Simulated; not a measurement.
A set of 12 reactions (ligand exchange), with CCSD(T)/CBS values in kJ/mol:

```csv
reaction,ΔE
`[OH][GeH2][NH][SiH3]` + `[OH][GaH][F]` → `[F][GaH][O][SiH3]` + `[NH2][GeH2][OH]`,-40.3
`CBO[SiH](O)F` + CH₃OH → `CBOC` + `O[SiH](O)F`,-14.0
`[AlH2][O][SiH3]` + `C[SeH]` → `C[Se][AlH2]` + `O[SiH3]`,39.2
`O[SiH](F)[Si](O)(O)O` + `[OH][GaH2]` → `O[Si](O)(O)[O][GaH2]` + `O[SiH2]F`,-169.1
`O[SiH](F)[Si](O)(O)O` + `[OH][AlH2]` → `O[Si](O)(O)[O][AlH2]` + `O[SiH2]F`,-163.4
`COB[SiH3]` + H₂S → `COBS` + SiH₄,-94.4
`[CH3][Al]([Cl])[SiH](O)F` + `O=C/C=C\O` → `[CH3][Al-]1([Cl])[O]C=CC=[O+]1` + `O[SiH2]F`,-283.7
`[NH2][In]([SH])[O][SiH3]` + `[BH2][AlH][OH]` → `[BH2][AlH][O][SiH3]` + `[NH2][In]([OH])[SH]`,0.9
`CC1=[C]([AlH2])C1` + CH₃SH → `C[S][AlH2]` + `CC1=CC1`,-70.2
`[Cl][GeH]` + `CNC` → `C[N](C)[GeH]` + HCl,22.0
`S/C=[N]/[GeH2][Cl]` + `F[Si](F)(S)Cl` → `F[Si](F)(Cl)[S][GeH2][Cl]` + `N=CS`,-40.2
`C=C(O)B[SiH3]` + `BN[SiH3]` → `BN([SiH3])[SiH3]` + `BC(=C)O`,-55.1
```

Computed with an electronic-structure code on PBE0-D4/def2-TZVP structures; ΔE is electronic, products minus reactants. CBS: MP2 limit from def2 TZ/QZ plus the TZ coupled-cluster correction, frozen cores. This one scheme is used for every species. Double bonds are as drawn, so ΔE can hold a change between cis and trans. Functionals use def2-TZVPP. B3LYP here is the variant with VWN-RPA as its local correlation; programs differ in this. Elements past krypton have def2 core potentials. For Ga, Ge, In, Se outer-core shells are correlated without core-valence functions, which leaves a few kJ/mol of doubt a bond. Scalar relativity is left out up to krypton. One conformer a species, not always the lowest. Close contacts that the SMILES don't draw, and that count in the energies: Ga···O 2.20 Å in `O[Si](O)(O)[O][GaH2]`.

(1) Give the mean, mean absolute and largest difference (level minus CCSD(T)/CBS, kJ/mol) for: PBE0-D4, B3LYP-D4, ωB97M-V, B2PLYP, PBE, r2SCAN, PBE0, B3LYP, CCSD/def2-TZVPP, HF/def2-QZVPP, SCS-MP2/def2-QZVPP, HF/CBS(def2), MP2/CBS(def2), CCSD/CBS(def2). (Estimate.)

The largest T1 diagnostic in the set is 0.018, for `O=C/C=C\O` (customary mark 0.02).

CCSD(T)/CBS is a level of theory with its own doubt, and the functionals carry their triple-zeta basis error, so these figures describe this set and don't rank the functionals.

## Answers

(1) Computed: 
```json
{"level": "PBE0-D4", "mean": "5.5", "mean absolute": "8.7", "largest": "19.6"}
{"level": "B3LYP-D4", "mean": "3.4", "mean absolute": "5.1", "largest": "15.2"}
{"level": "ωB97M-V", "mean": "0.3", "mean absolute": "2.7", "largest": "12.8"}
{"level": "B2PLYP", "mean": "1.5", "mean absolute": "3.8", "largest": "8.4"}
{"level": "PBE", "mean": "11.6", "mean absolute": "15.1", "largest": "47.0"}
{"level": "r2SCAN", "mean": "1.4", "mean absolute": "3.6", "largest": "10.3"}
{"level": "PBE0", "mean": "6.6", "mean absolute": "9.3", "largest": "24.9"}
{"level": "B3LYP", "mean": "5.5", "mean absolute": "7.7", "largest": "19.6"}
{"level": "CCSD/def2-TZVPP", "mean": "-0.5", "mean absolute": "3.7", "largest": "7.7"}
{"level": "HF/def2-QZVPP", "mean": "-4.8", "mean absolute": "18.3", "largest": "39.5"}
{"level": "SCS-MP2/def2-QZVPP", "mean": "-2.6", "mean absolute": "5.1", "largest": "-10.1"}
{"level": "HF/CBS(def2)", "mean": "-4.8", "mean absolute": "18.4", "largest": "-39.7"}
{"level": "MP2/CBS(def2)", "mean": "-3.4", "mean absolute": "3.6", "largest": "-8.8"}
{"level": "CCSD/CBS(def2)", "mean": "-0.4", "mean absolute": "2.5", "largest": "6.9"}
```

Wall-clock times of runs on species here (2 to 14 atoms): PBE0-D4/def2-TZVPP single point (45 runs), 0.2 to 15 s each on 2 to 4 threads, plus one NVIDIA H100 GPU for 4 of the runs; B97M-V/def2-TZVPP single point (37 runs), 0.55 to 30 s each on 2 to 4 threads, plus one NVIDIA H100 GPU for 2 of the runs; wB97M-V/def2-TZVPP single point (45 runs), 0.7 to 43 s each on 2 to 4 threads, plus one NVIDIA H100 GPU for 4 of the runs; MP2/def2-QZVPP single point (34 runs), 4.2 to 74 s each on 2 to 4 threads, plus one NVIDIA H100 GPU for 5 of the runs; PBE0-D4/def2-TZVP relaxation (45 runs), 0.6 s to 3.8 min each on 2 to 4 threads, plus one NVIDIA H100 GPU for 6 of the runs; PBE0-D4/def2-TZVP vibrational analysis (36 runs), 1.5 s to 6.5 min each on 2 to 4 threads, plus one NVIDIA H100 GPU for 3 of the runs. They ran on various AMD EPYC, Arm Neoverse and Intel Xeon processors (where recorded). Some hosts and some GPUs were shared with other jobs. The program was a development build.
